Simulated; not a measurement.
`B[As](C)[SiH3]` + orthosilicic acid → `BO[Si](O)(O)O` + `C[AsH][SiH3]`  (cleavage of the B–As bond)

Calculated with an electronic-structure code (gas phase, PBE0-D4/def2-TZVP geometries, no zero-point term in ΔE). CCSD(T)/CBS adds triple-zeta CCSD(T) − MP2 to the extrapolated MP2 energy (def2 sets, frozen cores). This one scheme is used for every species. DFT in def2-TZVPP. For As outer-core shells are correlated without core-valence functions, which leaves a few kJ/mol of doubt a bond. Scalar relativity is left out up to krypton. One conformer a species, not always the lowest. Close contacts that the SMILES don't draw, and that count in the energies: H···B 1.36 Å in `B[As](C)[SiH3]`.

| level | ΔE (eV) |
| --- | --- |
| PBE0-D4 | -0.70 |
| ωB97X-V | -0.97 |

What does CCSD(T)/CBS give? (Estimate.)

The program gave: -0.87 eV. The listed levels differ from it by 0.17, -0.10 eV.

Largest T1 diagnostic among the species: 0.012.

The D4 term adds +0.05 eV with B3LYP and +0.02 eV with PBE0; it sums over pairs of atoms, weighted by their polarisabilities, and B3LYP, whose exchange is more repulsive, gets the larger term. From PBE to PBE0 (25 % exact exchange), in def2-TZVPP and without D4, ΔE moves by −0.09 eV.

B3LYP here is the variant with VWN-RPA as its local correlation; programs differ in this.

CCSD(T)/CBS has its own doubt, a few kJ/mol and more with outer-core shells, so smaller differences from it don't rank the levels.

Wall times of runs on species here (9 to 12 atoms): PBE0-D4/def2-TZVPP single point (4 runs), 1.9 to 5 s each; PBE0-D4/def2-TZVP vibrational analysis (3 runs), 80 s to 4.1 min each. They ran on 2 to 4 threads of various Arm Neoverse and Intel Xeon processors (where recorded). Some hosts were shared with other jobs. The program was a development build.
